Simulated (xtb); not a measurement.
The xtb input, for diphosphane (P2H4) in its triplet state, an excited state (the ground state is a singlet):
```
$ xtb mol.xyz --gfn 2 --uhf 2 --opt --json

# file mol.xyz
6

P     -1.20873364    -0.19622747     0.39896756
P      1.16030627     0.20194474    -0.32171800
H     -1.63720648     1.03840566    -0.13718027
H     -1.46393434    -0.86127633    -0.82214232
H      1.55013758    -0.85885008     0.49020721
H      2.51222221     0.41761572    -0.75749053
```

What is the computed total energy at the end of the optimisation (xtb 6.7.1 with GFN2-xTB)?

-13.922882 Ry

What dipole moment does GFN2-xTB give?

1.10 D
